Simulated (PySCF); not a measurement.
# Polarisability and C₆ of At⁺ (astatine, charge +1)

[Xe] 4f14 5d10 6s2 6p4, high-spin 3P determinant. Calculation: PySCF 2.14, in ANO-RCC-VTZP; scalar relativity by spin-free X2C-1e. Coupled (time-dependent) response in atomic units; α is the mean over directions. The basis has no added diffuse functions, which lowers α and C₆.

```csv
method,mean α (bohr³),"α xx, yy, zz",C₆ (like pair),S(−4)
UHF,19.88,"19.29, 21.05, 19.29",206.1,50.00
PBE,20.45,"19.69, 21.96, 19.69",212.4,55.49
```

S(−4) is the Cauchy moment in α(ω) = α(0) + S(−4) ω² + …

Spin-orbit coupling is absent.

α(iu) at PBE:

| u (hartree) | α(iu) (bohr³) |
| --- | --- |
| 0 | 20.45 |
| 0.0500 | 20.31 |
| 0.100 | 19.91 |
| 0.200 | 18.48 |
| 0.300 | 16.56 |
| 0.500 | 12.64 |
| 0.750 | 8.939 |
| 1.00 | 6.570 |
| 1.50 | 4.031 |
| 2.00 | 2.783 |
| 3.00 | 1.599 |
| 5.00 | 0.7430 |

A single London oscillator, α(iu) = α/(1 + u²/ω²), gives C₆ = (3/4) ω α². Matching the computed C₆ needs ω = 4 × 212.4 / (3 × 20.45²) = 0.677 hartree.

For an ion, C₆ is the dispersion term alone; charge-induced terms of lower order in 1/R come first.

The components differ because the open shell of this determinant is not spherical; for a pure term their mean is the scalar polarisability.

Spin-orbit coupling is strong in this species (close to jj coupling), so the high-spin LS determinant is a model state, not a physical level.
